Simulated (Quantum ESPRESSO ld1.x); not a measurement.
The numbers below are computed, except where a source is named.
Task: Species: Bk4+. Configuration: [Rn] 5f7 (the NIST ground configuration). Level of theory: Dirac Kohn-Sham, PBE, spin-unpolarised, spherical densities, point nucleus; open shells are shared between the two j in proportion to 2j + 1 (ld1.x of Quantum ESPRESSO 7.5). Some entries of the table are withheld. Estimate them.

| orbital | occ. | eigenvalue (hartree) | <1/r> (bohr^-1) |
|---|---|---|---|
| 1s1/2 | 2 | -4852.97 | 136.1 |
| 2s1/2 | 2 | -926.313 | 34.81 |
| 2p1/2 | 2 | -894.316 | 34.64 |
| 2p3/2 | 4 | -710.479 | 24.24 |
| 3s1/2 | 2 | -238.987 | 12.56 |
| 3p1/2 | 2 | -224.526 | 12.44 |
| 3p3/2 | 4 | -181.572 | 9.677 |
| 3d3/2 | 4 | (1) | 9.581 |
| 3d5/2 | 6 | (2) | 9.058 |
| 4s1/2 | 2 | -63.9861 | 5.386 |
| 4p1/2 | 2 | -57.3859 | 5.265 |
| 4p3/2 | 4 | -45.8883 | 4.319 |
| 4d3/2 | 4 | -35.5899 | 4.144 |
| 4d5/2 | 6 | -33.5195 | 3.960 |
| 4f5/2 | 6 | (3) | 3.713 |
| 4f7/2 | 8 | (4) | 3.644 |
| 5s1/2 | 2 | -15.8198 | 2.427 |
| 5p1/2 | 2 | (5) | 2.312 |
| 5p3/2 | 4 | (6) | 1.955 |
| 5d3/2 | 4 | -6.39234 | (7) |
| 5d5/2 | 6 | -5.95836 | (8) |
| 6s1/2 | 2 | -3.56587 | 1.038 |
| 6p1/2 | 2 | -2.75169 | 0.9324 |
| 6p3/2 | 4 | -2.23871 | 0.7892 |
| 5f5/2 | 3 | -1.76963 | 1.192 |
| 5f7/2 | 4 | -1.70762 | 1.164 |

Result: 
(1) 3d3/2 eigenvalue (hartree): -159.334
(2) 3d5/2 eigenvalue (hartree): -150.907
(3) 4f5/2 eigenvalue (hartree): -19.9577
(4) 4f7/2 eigenvalue (hartree): -19.3943
(5) 5p1/2 eigenvalue (hartree): -13.1593
(6) 5p3/2 eigenvalue (hartree): -10.2604
(7) 5d3/2 <1/r> (bohr^-1): 1.739
(8) 5d5/2 <1/r> (bohr^-1): 1.667

Run time: the run behind this took 2.1 s of wall time on one thread (processor not recorded).
